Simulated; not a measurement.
Species: U. Configuration: [Rn] 5f3 6d1 7s2 (the NIST ground configuration). All-electron calculation, Dirac Kohn-Sham, LDA (Slater exchange, Perdew-Wang correlation), spin-unpolarised, spherical densities, finite nucleus; open shells fill j = l - 1/2 first; Fermi nuclear charge, rms radius 5.8571 fm. Program: a radial shooting solver on a logarithmic mesh with Libxc functionals.

X-ray form factor f0, the Fourier transform of the density (f0(0) = 92):

| sin(theta)/lambda (1/angstrom) | f0 (electrons) |
|---|---|
| 0.05 | 90.235 |
| 0.1 | 86.186 |
| 0.15 | 81.582 |
| 0.2 | 77.047 |
| 0.25 | 72.698 |
| 0.3 | 68.616 |
| 0.4 | 61.422 |
| 0.5 | 55.407 |
| 0.6 | 50.259 |
| 0.8 | 41.863 |
| 1 | 35.444 |
| 1.25 | 29.253 |
| 1.5 | 24.356 |
| 2 | 17.736 |

Cost: the run behind this took 0.27 s (wall time) on one thread (processor not recorded).
